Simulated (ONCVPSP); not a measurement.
**thorium: one change to an ONCV potential, before and after**

```json
{"Element": "Th", "Generator": "ONCVPSP 4.0.1", "Type": "optimised norm-conserving Vanderbilt (ONCV)", "Functional": "PBEsol", "Relativity": "fully relativistic", "Frozen core": "[Xe] 4f14 5d10", "Valence charge": "12", "Reference configuration": "6s2 6p6 6d2 (charge +2)", "Partial waves": "6s: rc 2.55 bohr, ncon 4, nbas 7, qcut 5.8 1/bohr, 3 projectors, debl 1.8 Ha; 6p: rc 3.20 bohr, ncon 4, nbas 7, qcut 4 1/bohr, 3 projectors, debl 0.6 Ha; 6d: rc 4.00 bohr, ncon 3, nbas 7, qcut 4.1 1/bohr, 2 projectors, debl 3.1 Ha; f scattering state at 0.26 Ha: rc 4.35 bohr, ncon 4, nbas 7, qcut 2.3 1/bohr, 1 projector", "Local potential": "polynomial inside 2.25 bohr (lpopt 5, dvloc0 -1 Ha)", "Core correction": "Teter function fitted to the true core (icmod 2), fcfact 0.6"}
```

Open shells are filled in proportion to 2j + 1.

In the s channel the program set the typed energies aside and used -2.153, 0.050, 1.850 Ha. In the p channel the program set the typed energies aside and used -1.253, 0.050, 0.650 Ha (j = l + 1/2; the other j can differ). In the f channel the program set the typed energies aside and used -0.596 Ha (j = l + 1/2; the other j can differ).

All-electron outer shells of the reference configuration (PBEsol, scalar-relativistic, ld1.x):

| shell | level (eV) | outermost node (bohr) | outermost maximum (bohr) |
| --- | --- | --- | --- |
| 6p | -36.19 | 0.92 | 1.67 |
| 6d | -14.90 | 1.12 | 2.34 |

Change: s: qcut 5.6; p: qcut 3.9; d: qcut 4; f: qcut 2.2.

Cutoffs: the cutoffs (Ha) at which the residual kinetic energy of the hardest occupied pseudo-wave falls to 1 and 0.1 mHa per electron; they do not see the model core or the augmentation charge, which bear on the density cutoff. Errors are all-electron minus pseudo energies relative to the spin-unpolarised reference configuration.

Question: Predict the effect on cutoff, ghosts and configuration errors.

Answer: The potential gets neither clearly harder nor softer (10 Ha and 12 Ha → 9.5 Ha and 11 Ha); of the 3 tests that both files solve, the error grows in 3 and shrinks in 0 by more than 15 % and 0.3 meV (median size 2.6 → 3.5 meV); the range in which the d5/2 phases agree narrows (upper end 4.1 → 0.1); neither file shows a bound ghost.

```csv
quantity,base,changed
"cutoff, loose",10 Ha,9.5 Ha
"cutoff, tight",12 Ha,11 Ha
loose cutoff by channel,"s 10 Ha, p 5.4 Ha, d 4.6 Ha","s 9.5 Ha, p 5.3 Ha, d 4.6 Ha"
bound ghosts,none,none
GHOST(+) flags under 300 eV,"f7/2 at 20.7 eV, f5/2 at 21.0 eV, p3/2 at 131.5 eV, s at 147.3 eV","f7/2 at 19.7 eV, f5/2 at 20.1 eV, p3/2 at 130.9 eV, s at 144.2 eV"
tests with a reliable result,3 of 4,3 of 4
"error for 6s2 6p6 6d2 7s2, meV [ΔE -19.13 eV]",-7.6,-10.0
"error for 6s2 6p6 6d2 7s1, meV [ΔE -12.20 eV]",-2.6,-3.5
"error for 6s2 6p6 6d1, meV [ΔE 18.77 eV]",+1.5,+2.3
s: phases at 2.59 bohr within 0.05 rad from the reference energy up to (Ha; the scan ends near 5),to the end of the scan,4.5
p3/2: phases at 3.25 bohr within 0.05 rad from the reference energy up to (Ha; the scan ends near 5),2.7,2.7
p1/2: phases at 3.25 bohr within 0.05 rad from the reference energy up to (Ha; the scan ends near 5),2.3,2.3
d5/2: phases at 4.06 bohr within 0.05 rad from the reference energy up to (Ha; the scan ends near 5),4.1,0.1
d3/2: phases at 4.06 bohr within 0.05 rad from the reference energy up to (Ha; the scan ends near 5),0.0,-0.0
f7/2: phases at 4.41 bohr within 0.05 rad from the reference energy up to (Ha; the scan ends near 5),n/a,n/a
f5/2: phases at 4.41 bohr within 0.05 rad from the reference energy up to (Ha; the scan ends near 5),n/a,n/a
"rms error of d²Exc/dni dnj with the model core, mHa",3.95,3.91
```

Time and hardware: of two timed runs behind this, the shorter needed 9.8 s of wall time and the longer 9.9 s, on one thread (processor not recorded).
